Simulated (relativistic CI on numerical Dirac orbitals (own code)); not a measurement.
## Electric-dipole lines of Db³⁰⁺

These numbers are calculated, not measured: Dirac-Coulomb-Breit CI, orbitals from a KLI potential per configuration, a model potential for QED, unscaled Slater integrals (own radial code, finite nucleus).

CI space (outside the closed core [Kr] 4d10): 4f14 5s2 5p6 5d7, 4f14 5s2 5p6 5d6 5f, 4f14 5s2 5p5 5d8, 4f14 5s2 5p6 5d6 6s, 4f14 5s2 5p6 5d6 5g, 4f14 5s2 5p5 5d7 5f, 4f14 5s 5p6 5d8, 4f14 5s2 5p6 5d6 6p, 4f14 5s2 5p6 5d5 5f 6s, 4f14 5s2 5p5 5d7 5g, 4f14 5s 5p6 5d7 5f, 4f14 5s2 5p6 5d5 6s 6p, 4f14 5s2 5p6 5d6 6d, 4f14 5s2 5p5 5d7 6s, 4f14 5s2 5p6 5d6 7s, 4f14 5s 5p6 5d7 6s, 4f13 5s2 5p6 5d8, 4f14 5s2 5p6 5d5 6s2, 4f14 5s2 5p6 5d4 5f 6s2, 4f14 5s2 5p6 5d4 5g 6s2, 4f14 5s2 5p5 5d5 5f 6s2, 4f14 5p6 5d9, 4f14 5p5 5d10, 4f14 5p5 5d9 5f. Double excitations out of closed p, d and f shells are left out; levels of such configurations are missing from the list, as are those of other unlisted configurations, and high levels can miss mixing partners. These lack a partner that the ground configuration has and come out too high: 4f14 5s2 5p5 5d7 5g, 4f14 5s2 5p5 5d7 6s, 4f13 5s2 5p6 5d8.

```
λ vac (nm)                         Lower                               Upper   A (s⁻¹)        gf  Branching (%)
    5.3401   4f14 5s2 5p6 5d7 4F_7/2 [4]   4f14 5s2 5p6 5d6 5f 4G°_9/2 [387]  1.63e+12  6.96e+00           24.4
    5.3480   4f14 5s2 5p6 5d7 4F_9/2 [5]  4f14 5s2 5p6 5d6 5f 2H°_11/2 [400]  2.65e+12  1.36e+01           57.4
    5.3482   4f14 5s2 5p6 5d7 4F_9/2 [1]  4f14 5s2 5p6 5d6 5f 2H°_11/2 [262]  8.00e+11  4.12e+00          100.0
    5.3596   4f14 5s2 5p6 5d7 4F_9/2 [1]  4f14 5s2 5p6 5d6 5f 4G°_11/2 [254]  5.94e+12  3.07e+01          100.0
    5.3701   4f14 5s2 5p6 5d7 2D_5/2 [3]   4f14 5s2 5p6 5d6 5f 2F°_7/2 [304]  6.76e+12  2.34e+01           98.1
    5.3703   4f14 5s2 5p6 5d7 4F_7/2 [4]   4f14 5s2 5p6 5d6 5f 2F°_7/2 [377]  2.60e+12  8.99e+00           55.1
    5.3741   4f14 5s2 5p6 5d7 4F_9/2 [1]   4f14 5s2 5p6 5d6 5f 4F°_9/2 [249]  5.59e+12  2.42e+01           99.8
    5.3764   4f14 5s2 5p6 5d7 2P_3/2 [2]   4f14 5s2 5p6 5d6 5f 2D°_5/2 [276]  5.02e+12  1.31e+01           87.4
    5.3804   4f14 5s2 5p6 5d7 2D_5/2 [3]   4f14 5s2 5p6 5d6 5f 2F°_5/2 [299]  2.11e+12  5.51e+00           82.7
    5.3822   4f14 5s2 5p6 5d7 2P_3/2 [2]   4f14 5s2 5p6 5d6 5f 2P°_1/2 [274]  6.11e+12  5.31e+00           99.8
    5.3823   4f14 5s2 5p6 5d7 2D_5/2 [3]   4f14 5s2 5p6 5d6 5f 2P°_3/2 [298]  3.14e+12  5.46e+00           69.0
    5.3887   4f14 5s2 5p6 5d7 4F_9/2 [5]   4f14 5s2 5p6 5d6 5f 4G°_9/2 [387]  3.98e+12  1.73e+01           59.6
    5.3897   4f14 5s2 5p6 5d7 4P_5/2 [7]   4f14 5s2 5p6 5d6 5f 4P°_5/2 [397]  4.63e+12  1.21e+01           68.6
    5.3901   4f14 5s2 5p6 5d7 2P_3/2 [2]   4f14 5s2 5p6 5d6 5f 2P°_3/2 [270]  5.14e+12  8.95e+00           84.4
    5.3903   4f14 5s2 5p6 5d7 4F_9/2 [1]   4f14 5s2 5p6 5d6 5f 4D°_7/2 [242]  5.96e+12  2.08e+01           98.7
    5.4030   4f14 5s2 5p6 5d7 4F_7/2 [4]   4f14 5s2 5p6 5d6 5f 4G°_9/2 [368]  4.35e+12  1.90e+01           75.8
    5.4059  4f14 5s2 5p6 5d7 2H_11/2 [9]  4f14 5s2 5p6 5d6 5f 2H°_11/2 [400]  1.96e+12  1.03e+01           42.5
    5.4193   4f14 5s2 5p6 5d7 4F_9/2 [5]  4f14 5s2 5p6 5d6 5f 2H°_11/2 [378]  3.02e+12  1.60e+01           50.5
    5.4533   4f14 5s2 5p6 5d7 4F_9/2 [5]   4f14 5s2 5p6 5d6 5f 4D°_7/2 [367]  3.04e+12  1.09e+01           58.4
    5.4787  4f14 5s2 5p6 5d7 2H_11/2 [9]  4f14 5s2 5p6 5d6 5f 2H°_11/2 [378]  2.96e+12  1.60e+01           49.5
```

Terms are leading LS components. Brackets give the number of a level in order of energy, since labels repeat. The list gives strong lines, with weight on those to low levels, without lines whose two gauges differ by over a factor of 2.5, among the lowest 400 of 9178 levels, so that lines to higher ones, which can be the strongest, are missing. Levels whose partners in the same complex of configurations lie outside the list can be far off, and so can their lines. Rates are taken at the computed energies, electric ones in the length gauge.

At this charge energies of transitions that change n are usually good to better than 1 %, and those within a shell (Δn = 0) to a few per cent. Terms inside the open d or f shell come out 10 to 20 % too wide with unscaled integrals.

LS names give the leading component of a level, which can be under half, so a name can repeat, a term be missing and a line seem to break the LS rules.

Timing: the run behind this took 14 s on one thread of Intel Xeon Platinum 8223CL (Skylake/Cascade Lake). The host was shared with other jobs.
